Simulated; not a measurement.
Consider the ligand exchange at a Ge–C bond: `C[C](C)(C)[Ge]([F])([F])[F]` + NH₃ → `[NH2][Ge]([F])([F])[F]` + `CC(C)C`.

Gas-phase electronic energies from the program, PBE0-D4/def2-TZVP geometries. CCSD(T)/CBS adds triple-zeta CCSD(T) − MP2 to the extrapolated MP2 energy (def2 sets, frozen cores). This one scheme is used for every species. DFT in def2-TZVPP. For Ge outer-core shells are correlated without core-valence functions, which leaves a few kJ/mol of doubt a bond. Scalar relativity is left out up to krypton. One conformer a species, not always the lowest.

| species | ωB97X-V energy (Eh) |
| --- | --- |
| `C[C](C)(C)[Ge]([F])([F])[F]` | -2534.38681 |
| NH₃ | -56.56247 |
| `[NH2][Ge]([F])([F])[F]` | -2432.48698 |
| `CC(C)C` | -158.46847 |

Task: Work out ΔE.

Result: ΔE = (-2432.48698) + (-158.46847) − (-2534.38681) − (-56.56247) = -0.00617 Eh = -0.17 eV. CCSD(T)/CBS gives -0.09 eV.

Largest T1 diagnostic among the species: 0.012.

In def2-TZVPP, CCSD(T) changes the Hartree–Fock value by +0.33 eV (the triples alone add +0.05 eV) and MP2 changes it by +0.36 eV. At CCSD(T), def2-SVP lies −0.14 eV from the extrapolated value and def2-TZVPP −0.06 eV.

Wall-clock times of runs on species here: PBE0-D4/def2-TZVP vibrational analysis (3 runs), 7.5 to 83 s each. They ran on 2 to 4 threads of various AMD EPYC, Arm Neoverse and Intel Xeon processors. Shared hosts; development build.
